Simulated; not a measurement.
Pd2+, 44 electrons, occupied as [Kr] 4d8.

Calculated with a radial shooting solver on a logarithmic mesh with Libxc functionals: Dirac Kohn-Sham, revPBE, spin-unpolarised, spherical densities, finite nucleus; open shells fill j = l - 1/2 first; Fermi nuclear charge, rms radius 4.5318 fm.

Energy parts (eV):
total: -137308.280
kinetic: 143417.301
electron-nucleus: -331744.618
Hartree: 54928.695
exchange-correlation: -3909.659

Orbitals (lengths in bohr, moments of r in powers of bohr; r(max) is where P^2 peaks):
orbital  occ.  eigenvalue (eV)      <r^4>   <1/r>   r(max)      <r>  small-component weight
1s1/2       2        -24177.83  4.882e-06   48.24  0.02065  0.03185                2.83e-02
2s1/2       2        -3550.809  0.0008734   11.09   0.1169   0.1380                5.91e-03
2p1/2       2        -3295.107  0.0005712   11.07  0.09052   0.1171                5.92e-03
2p3/2       4        -3135.725  0.0006544   10.43  0.09468   0.1221                5.69e-03
3s1/2       2        -660.9785    0.04157   3.864   0.3419   0.3790                1.65e-03
3p1/2       2        -560.0944    0.04152   3.767   0.3285   0.3711                1.59e-03
3p3/2       4        -532.3099    0.04631   3.613   0.3383   0.3819                1.53e-03
3d3/2       4        -353.8453    0.04299   3.444   0.2808   0.3555                1.42e-03
3d5/2       6        -348.3052    0.04451   3.404   0.2836   0.3590                1.40e-03
4s1/2       2        -110.2803      1.526   1.466   0.8511   0.9429                4.09e-04
4p1/2       2         -79.0263      2.172   1.345   0.8922    1.013                3.55e-04
4p3/2       4         -74.5329      2.447   1.297   0.9168    1.043                3.38e-04
4d3/2       4         -27.5156      9.419  0.9818    1.069    1.363                2.06e-04
4d5/2       4         -26.9898      9.897  0.9694    1.079    1.379                2.02e-04
5s1/2       0         -20.0772      89.42  0.4914    2.281    2.615                6.02e-05
5p1/2       0         -14.2756      184.9  0.4052    2.721    3.127                4.17e-05
5p3/2       0         -13.8765      202.9  0.3941    2.803    3.207                3.99e-05

The highest occupied level is 4d5/2 at -26.990 eV. The density falls to 0.001 e/bohr^3 at r = 3.36 bohr.

Run time: the calculation behind this took 0.17 s of wall time on one thread (processor not recorded).
